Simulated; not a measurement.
`BC[SiH2]BO` + `F[SiH3]` → `OB[SiH2][SiH2]F` + `BC`  (formal exchange of groups at the Si–C bond)

Gas-phase electronic energies from the program, PBE0-D4/def2-TZVP geometries. CCSD(T)/CBS adds triple-zeta CCSD(T) − MP2 to the extrapolated MP2 energy (def2 sets, frozen cores). This one scheme is used for every species. DFT in def2-TZVPP. B3LYP here is the variant with VWN-RPA as its local correlation; programs differ in this. Each species was taken in one conformer, which may not be the lowest.

(1) Is it downhill or uphill in electronic energy at CCSD(T)/CBS, and by how much? (An estimate is asked.)

(2) What do these levels give: PBE0-D4, B3LYP-D4, ωB97X-V, ωB97M-V, PBE, r2SCAN, HF/def2-TZVPP, SCS-MP2/def2-TZVPP, CCSD/def2-TZVPP, CCSD(T)/def2-TZVPP, HF/def2-QZVPP, SCS-MP2/def2-QZVPP? (An estimate is asked.)

Largest T1 diagnostic among the species: 0.014.

Results:

(1) The program gave: Uphill: ΔE = +10.7 kJ/mol.

(2) The calculation gave: PBE0-D4 1.4, B3LYP-D4 2.6, ωB97X-V 4.9, ωB97M-V 12.1, PBE -1.9, r2SCAN 4.8, HF/def2-TZVPP 8.7, SCS-MP2/def2-TZVPP 17.7, CCSD/def2-TZVPP 10.8, CCSD(T)/def2-TZVPP 11.3, HF/def2-QZVPP 10.0, SCS-MP2/def2-QZVPP 17.6 kJ/mol.

From PBE to PBE0 (25 % exact exchange), in def2-TZVPP and without D4, ΔE moves by +3.2 kJ/mol.

Wall-clock times of runs on species here (5 to 13 atoms): PBE0-D4/def2-TZVPP single point (4 runs), 0.55 to 3.1 s each; CCSD(T)/def2-TZVPP single point (4 runs), 1.4 s to 3.1 min each. They ran on 2 to 4 threads of Arm Neoverse V2 (where recorded). Some hosts were shared, and the program was a development build.
